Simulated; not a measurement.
Species: Fr-. Configuration: [Rn] 7s2.

All-electron calculation, scalar-relativistic Kohn-Sham, PBE, spin-polarised, spherical densities, finite nucleus; Fermi nuclear charge, rms radius 5.6951 fm; hard spherical wall at 12 bohr. Program: a radial shooting solver on a logarithmic mesh with Libxc functionals.

Energy parts (hartree):
| part | energy |
|---|---|
| total | -24248.4084 |
| kinetic | 27892.4001 |
| electron-nucleus | -60902.4725 |
| Hartree | 9189.5102 |
| exchange-correlation | -427.8462 |

Orbitals (lengths in bohr, moments of r in powers of bohr):
[
 {"orbital": "1s", "occ.": "2", "eigenvalue (hartree)": "-3722.859", "<1/r>": "111.3"},
 {"orbital": "2s", "occ.": "2", "eigenvalue (hartree)": "-680.9940", "<1/r>": "26.21"},
 {"orbital": "2p", "occ.": "6", "eigenvalue (hartree)": "-575.9136", "<1/r>": "22.50"},
 {"orbital": "3s", "occ.": "2", "eigenvalue (hartree)": "-167.8620", "<1/r>": "9.697"},
 {"orbital": "3p", "occ.": "6", "eigenvalue (hartree)": "-138.2296", "<1/r>": "8.639"},
 {"orbital": "3d", "occ.": "10", "eigenvalue (hartree)": "-110.2214", "<1/r>": "8.065"},
 {"orbital": "4s", "occ.": "2", "eigenvalue (hartree)": "-40.48130", "<1/r>": "4.207"},
 {"orbital": "4p", "occ.": "6", "eigenvalue (hartree)": "-30.77729", "<1/r>": "3.747"},
 {"orbital": "4d", "occ.": "10", "eigenvalue (hartree)": "-20.24116", "<1/r>": "3.380"},
 {"orbital": "4f", "occ.": "14", "eigenvalue (hartree)": "-8.80445", "<1/r>": "3.019"},
 {"orbital": "5s", "occ.": "2", "eigenvalue (hartree)": "-7.97124", "<1/r>": "1.840"},
 {"orbital": "5p", "occ.": "6", "eigenvalue (hartree)": "-5.10588", "<1/r>": "1.588"},
 {"orbital": "5d", "occ.": "10", "eigenvalue (hartree)": "-1.94810", "<1/r>": "1.272"},
 {"orbital": "6s", "occ.": "2", "eigenvalue (hartree)": "-0.87449", "<1/r>": "0.7369"},
 {"orbital": "6p", "occ.": "6", "eigenvalue (hartree)": "-0.28000", "<1/r>": "0.5641"},
 {"orbital": "6d", "occ.": "0", "eigenvalue (hartree)": "0.12795", "<1/r>": "0.1892"},
 {"orbital": "7s", "occ.": "2", "eigenvalue (hartree)": "0.05325", "<1/r>": "0.2047"},
 {"orbital": "7p", "occ.": "0", "eigenvalue (hartree)": "0.10535", "<1/r>": "0.1640"}
]

The highest occupied level is 7s at 1.449 eV. The electron density at the nucleus is 4.459e+06 e/bohr^3 (large components only). Summed over all electrons, <r^2> = 142.9 bohr^2, which gives a Langevin (diamagnetic) susceptibility term of -113 x 10^-6 cm^3/mol. The pressure on the wall is 0.109 GPa. The density falls to 0.001 e/bohr^3 at r = 5.76 bohr.

The calculation behind this needed 0.31 s (wall time) on one thread (processor not recorded).
